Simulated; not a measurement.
Minus the highest occupied eigenvalue as an estimate of the ionisation energy, U20+ to U39+. The LB94 potential has the -1/r tail that LDA and GGA lack but no energy functional. Method: scalar-relativistic Kohn-Sham, LB94 model potential, spin-polarised, spherical densities, finite nucleus; open shells are filled with parallel spins first (spin-orbit coupling, left out, can overturn this in heavy ions); Fermi nuclear charge, rms radius 5.8571 fm; computed with a radial shooting solver on a logarithmic mesh with Libxc functionals.

species           configuration     HOMO  -e(HOMO) (eV)  <r> (bohr)  IE, NIST (eV)    kind
U20+              [Xe] 4f14 5d4    5d up         496.07       0.790            497  theory
U21+              [Xe] 4f14 5d3    5d up         525.16       0.781            525  theory
U22+              [Xe] 4f14 5d2    5d up         554.73       0.773            557  theory
U23+              [Xe] 4f14 5d1    5d up         584.80       0.764            585  theory
U24+                  [Xe] 4f14       5p         740.32       0.692            730  theory
U25+     [Kr] 4d10 4f14 5s2 5p5  5p down         773.80       0.686            770  theory
U26+     [Kr] 4d10 4f14 5s2 5p4  5p down         807.85       0.680            800  theory
U27+     [Kr] 4d10 4f14 5s2 5p3    5p up         843.50       0.677            840  theory
U28+     [Kr] 4d10 4f14 5s2 5p2    5p up         878.01       0.671            930  theory
U29+     [Kr] 4d10 4f14 5s2 5p1    5p up         913.06       0.665            970  theory
U30+         [Kr] 4d10 4f14 5s2       5s         1073.0       0.611           1070  theory
U31+         [Kr] 4d10 4f14 5s1    5s up         1111.9       0.607           1110  theory
U32+             [Kr] 4d10 4f14       4f         1291.7       0.339           1210  theory
U33+             [Kr] 4d10 4f13  4f down         1354.6       0.336           1290  theory
U34+             [Kr] 4d10 4f12  4f down         1418.4       0.332           1370  theory
U35+             [Kr] 4d10 4f11  4f down         1483.4       0.328           1440  theory
U36+             [Kr] 4d10 4f10  4f down         1549.3       0.325           1520  theory
U37+              [Kr] 4d10 4f9  4f down         1616.2       0.322           1590  theory
U38+              [Kr] 4d10 4f8  4f down         1684.2       0.318           1670  theory
U39+              [Kr] 4d10 4f7    4f up         1765.4       0.315           1750  theory

Reference values: NIST Atomic Spectra Database (exp. = measured, semi-emp. = semi-empirical, theory = theoretical value adopted there). Open shells are spherical and high-spin; term and fine-structure splittings are not resolved. Spin-orbit splitting is averaged out at the scalar-relativistic level.

Run times: 20 timed runs behind this took 0.21 to 0.29 s of wall time each (median 0.26 s), on one thread (processor not recorded).
